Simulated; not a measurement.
Results of a calculation; reference values are marked as such.
Ir I, configuration [Xe] 4f14 5d8 6s1 (not the ground configuration). Level of theory: scalar-relativistic Kohn-Sham, revPBE, spin-polarised, spherical densities, finite nucleus; open shells are filled with parallel spins first (spin-orbit coupling, left out, can overturn this in heavy ions); Fermi nuclear charge, rms radius 5.4032 fm (a radial shooting solver on a logarithmic mesh with Libxc functionals).

Local quantities along the radius. ELF = 1/(1 + alpha^2) is the electron localisation function; alpha = (tau - tau_W)/tau_unif compares the Pauli kinetic energy density with that of the uniform gas (summed over spins); s = |grad rho|/(2 (3 pi^2)^(1/3) rho^(4/3)) is the reduced gradient; 4 pi r^2 rho is in e/bohr. tau is taken from the large components.

| r (bohr) | ELF | alpha | s | 4 pi r^2 rho |
|---|---|---|---|---|
| 0.001036 | 0.999 | 0.02318 | 0.8766 | 9.722 |
| 0.001206 | 0.999 | 0.02407 | 0.8149 | 12.18 |
| 0.001404 | 0.999 | 0.02520 | 0.7623 | 15.19 |
| 0.001635 | 0.999 | 0.02665 | 0.7181 | 18.85 |
| 0.001918 | 0.999 | 0.02861 | 0.6797 | 23.50 |
| 0.002233 | 0.999 | 0.03101 | 0.6502 | 28.78 |
| 0.0026 | 0.999 | 0.03409 | 0.6272 | 34.95 |
| 0.003027 | 0.999 | 0.03808 | 0.6102 | 42.06 |
| 0.003524 | 0.998 | 0.04332 | 0.5989 | 50.06 |
| 0.004135 | 0.997 | 0.05074 | 0.5931 | 59.31 |
| 0.004814 | 0.996 | 0.06040 | 0.5932 | 68.64 |
| 0.005604 | 0.995 | 0.07381 | 0.5990 | 78.12 |
| 0.006524 | 0.991 | 0.09291 | 0.6105 | 87.19 |
| 0.007656 | 0.985 | 0.1226 | 0.6287 | 95.59 |
| 0.008913 | 0.973 | 0.1654 | 0.6514 | 101.7 |
| 0.01038 | 0.949 | 0.2313 | 0.6780 | 105.4 |
| 0.01208 | 0.899 | 0.3344 | 0.7052 | 106.2 |
| 0.01406 | 0.803 | 0.4946 | 0.7256 | 104.3 |
| 0.0165 | 0.643 | 0.7458 | 0.7252 | 100.2 |
| 0.01921 | 0.475 | 1.052 | 0.6846 | 96.15 |
| 0.02237 | 0.361 | 1.329 | 0.5918 | 94.11 |
| 0.02604 | 0.333 | 1.415 | 0.4627 | 96.26 |
| 0.03056 | 0.395 | 1.236 | 0.3416 | 104.4 |
| 0.03557 | 0.522 | 0.9563 | 0.2848 | 116.8 |
| 0.04141 | 0.653 | 0.7284 | 0.2887 | 130.7 |
| 0.04821 | 0.730 | 0.6077 | 0.3340 | 140.9 |
| 0.05612 | 0.735 | 0.5998 | 0.3992 | 143.1 |
| 0.06586 | 0.651 | 0.7321 | 0.4633 | 135.2 |
| 0.07667 | 0.493 | 1.014 | 0.4797 | 122.3 |
| 0.08926 | 0.363 | 1.323 | 0.4074 | 112.4 |
| 0.1039 | 0.366 | 1.317 | 0.2783 | 112.2 |
| 0.1219 | 0.510 | 0.9798 | 0.2097 | 122.2 |
| 0.142 | 0.664 | 0.7117 | 0.2485 | 131.6 |
| 0.1653 | 0.720 | 0.6234 | 0.3479 | 128.8 |
| 0.1924 | 0.642 | 0.7462 | 0.4629 | 110.5 |
| 0.224 | 0.420 | 1.175 | 0.5111 | 86.40 |
| 0.2628 | 0.273 | 1.631 | 0.3573 | 71.32 |
| 0.306 | 0.380 | 1.277 | 0.1744 | 73.15 |
| 0.3562 | 0.604 | 0.8101 | 0.1751 | 81.83 |
| 0.4147 | 0.711 | 0.6381 | 0.2786 | 83.24 |
| 0.4866 | 0.686 | 0.6766 | 0.4158 | 70.75 |
| 0.5665 | 0.555 | 0.8960 | 0.5371 | 51.81 |
| 0.6595 | 0.385 | 1.263 | 0.5871 | 35.35 |
| 0.7678 | 0.326 | 1.437 | 0.5176 | 25.58 |
| 0.8939 | 0.425 | 1.164 | 0.4369 | 20.84 |
| 1.049 | 0.577 | 0.8556 | 0.4561 | 17.53 |
| 1.221 | 0.624 | 0.7763 | 0.5444 | 14.05 |
| 1.422 | 0.571 | 0.8674 | 0.6538 | 10.35 |
| 1.655 | 0.469 | 1.063 | 0.7572 | 7.135 |
| 1.942 | 0.377 | 1.287 | 0.8519 | 4.656 |
| 2.261 | 0.327 | 1.433 | 0.9503 | 3.058 |
| 2.632 | 0.302 | 1.522 | 1.099 | 1.962 |
| 3.064 | 0.273 | 1.633 | 1.345 | 1.194 |
| 3.567 | 0.224 | 1.864 | 1.734 | 0.6674 |
| 4.186 | 0.152 | 2.362 | 2.369 | 0.3220 |
| 4.873 | 0.085 | 3.279 | 3.315 | 0.1422 |
| 5.673 | 0.037 | 5.079 | 4.884 | 0.05470 |
| 6.605 | 0.012 | 8.994 | 7.726 | 0.01775 |
| 7.751 | 0.003 | 19.82 | 13.68 | 0.004298 |
| 9.023 | 0.000 | 52.25 | 25.69 | 0.0008576 |
| 10.5 | 0.000 | 175.2 | 52.85 | 0.0001281 |

On this mesh the ELF has minima near r = 0.026, 0.089, 0.26, 0.77 bohr, which separate the shells, and maxima near 0.056 (0.74), 0.17 (0.72), 0.41 (0.71), 1.2 (0.62).

Run time: the calculation behind this took 0.32 s (wall time) on one thread of Intel Xeon Platinum 8375C. The host was shared with other jobs, which can slow a run.
